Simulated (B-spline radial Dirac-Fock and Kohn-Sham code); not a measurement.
The L2-M45M45 Auger spectrum of Np⁺

System: neptunium as Np⁺, [Rn] 5f4 6d1 7s1.

The run's input, task.json:

```json
{"items": [{
  "Z": 93,
  "q": 1,
  "cfg": [[1, 0, 2], [2, 0, 2], [2, 1, 6], [3, 0, 2], [3, 1, 6], [3, 2, 10], [4, 0, 2], [4, 1, 6], [4, 2, 10], [4, 3, 14], [5, 0, 2], [5, 1, 6], [5, 2, 10], [5, 3, 4], [6, 0, 2], [6, 1, 6], [6, 2, 1], [7, 0, 1]],
  "A": 237,
  "rrms": 5.7436,
  "do": ["binding", "quiet", "double"]
}]}
```

Command: `python xray_run.py task.json out`

Calculated with a radial finite-basis atomic code, using ΔSCF Dirac-Fock with Breit, self-energy and vacuum polarisation, finite nucleus, configuration average. The two-hole levels come from diagonalising the Coulomb interaction among the jj configurations; intensities are independent-particle Coulomb rates. Kinetic energies are from the vacuum level. Electron correlation is not included. Open outer shells are spectators and are not coupled to the holes.

```
kinetic energy (eV)  J  leading jj holes (weight)  leading LS term (weight)
            13754.6  0                M4M4 (1.00)                ³P0 (0.55)
            13785.5  2                M4M4 (1.00)                ³F2 (0.64)
            13959.4  4                M4M5 (1.00)                ¹G4 (0.84)
            13960.5  1                M4M5 (1.00)                ³P1 (1.00)
            13966.4  2                M4M5 (1.00)                ³P2 (0.51)
            13978.9  3                M4M5 (1.00)                ³F3 (1.00)
            14124.5  0                M5M5 (1.00)                ¹S0 (0.55)
            14150.7  2                M5M5 (1.00)                ¹D2 (0.49)
            14161.7  4                M5M5 (1.00)                ³F4 (0.84)
```

The intensity is shared as follows: 13959.4 eV 67.6 %, 13785.5 eV 17.6 %, 13978.9 eV 8.3 %, 13754.6 eV 1.9 %, 14150.7 eV 1.6 %, 13966.4 eV 1.3 %, 13960.5 eV 1.0 %, 14161.7 eV 0.6 %, 14124.5 eV 0.2 %.

The strongest line, by its leading LS label ¹G4, lies at 13959.4 eV. The mean weight of the leading component is 1.00 in jj and 0.71 in LS coupling, so jj labels describe these levels better.
